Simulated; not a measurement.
All-electron atom: Fm XXXVII in [Kr] 4d10 4f14 5s2 5p2.

Method: scalar-relativistic Kohn-Sham, SCAN, spin-unpolarised, spherical densities, finite nucleus; meta-GGA in the generalised Kohn-Sham scheme; Fermi nuclear charge, rms radius 5.89 fm (estimated from 0.836 A^(1/3) + 0.57 fm); computed with a radial shooting solver on a logarithmic mesh with Libxc functionals.

Energy parts (eV):
part                       energy
total                  -927221.96
kinetic                1136496.40
electron-nucleus      -2310422.99
Hartree                 260411.85
exchange-correlation    -13707.22

Orbitals (lengths in bohr, moments of r in powers of bohr; r(max) is where P^2 peaks):
| orbital | occ. | eigenvalue (eV) | r(max) | <r^2> |
|---|---|---|---|---|
| 1s | 2 | -143902.7 | 0.006917 | 0.0002049 |
| 2s | 2 | -28802.60 | 0.04222 | 0.003022 |
| 2p | 6 | -23380.67 | 0.03706 | 0.002841 |
| 3s | 2 | -8330.660 | 0.1201 | 0.01934 |
| 3p | 6 | -6847.280 | 0.1250 | 0.02150 |
| 3d | 10 | -5723.691 | 0.1028 | 0.01805 |
| 4s | 2 | -3039.256 | 0.2657 | 0.08645 |
| 4p | 6 | -2549.173 | 0.2872 | 0.1023 |
| 4d | 10 | -2114.560 | 0.2886 | 0.1089 |
| 4f | 14 | -1681.852 | 0.2451 | 0.09947 |
| 5s | 2 | -1463.456 | 0.5210 | 0.3082 |
| 5p | 2 | -1280.976 | 0.5695 | 0.3656 |

The highest occupied level is 5p at -1281.0 eV. The density falls to 0.001 e/bohr^3 at r = 1.24 bohr.

Empty levels of this run are not shown, since the potential may be unsettled where no density lies.

Cost: the run behind this took 0.13 s on one thread (processor not recorded).
